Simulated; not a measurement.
The same substitution along the group B, Al, Ga, In.

Isolated molecules relaxed with PBE0-D4/def2-TZVP; ΔE leaves out vibrations. CCSD(T)/CBS adds triple-zeta CCSD(T) − MP2 to the extrapolated MP2 energy (def2 sets, frozen cores). DFT in def2-TZVPP. Elements past krypton have def2 core potentials. For Ga, In outer-core shells are correlated without core-valence functions, which leaves a few kJ/mol of doubt a bond. Scalar relativity is left out up to krypton. Each species was taken in one conformer, which may not be the lowest.

| reaction | RPA@PBE/def2-TZVPP (kcal/mol) | ωB97M-V (kcal/mol) | PBE-D4 (kcal/mol) |
| --- | --- | --- | --- |
| `CNB(Cl)Cl` + `FC1(S)CO1` → `CSC1(F)CO1` + `NB(Cl)Cl` | -6.2 | -7.9 | -7.5 |
| `C[NH][Al]([Cl])[Cl]` + `FC1(S)CO1` → `CSC1(F)CO1` + `[NH2][Al]([Cl])[Cl]` | -8.7 | -10.6 | -10.1 |
| `C[NH][Ga]([Cl])[Cl]` + `FC1(S)CO1` → `CSC1(F)CO1` + `[NH2][Ga]([Cl])[Cl]` | -7.8 | -10.0 | -9.2 |
| `C[NH][In]([Cl])[Cl]` + `FC1(S)CO1` → `CSC1(F)CO1` + `[NH2][In]([Cl])[Cl]` | -9.1 | -11.0 | -10.8 |

Give the CCSD(T)/CBS values in the same order. (Estimate.)

Computed: -7.8, -10.9, -9.9, -10.8 kcal/mol.

Largest T1 diagnostic: 0.013, for `C[NH][In]([Cl])[Cl]`.

Wall times of runs on species here (6 to 11 atoms): PBE-D4/def2-TZVPP single point (10 runs), 1.8 to 3.8 s each; PBE0-D4/def2-TZVP vibrational analysis (10 runs), 55 s to 3.5 min each. They ran on 2 to 4 threads of various AMD EPYC and Arm Neoverse processors (where recorded). Some hosts were shared, and the program was a development build.
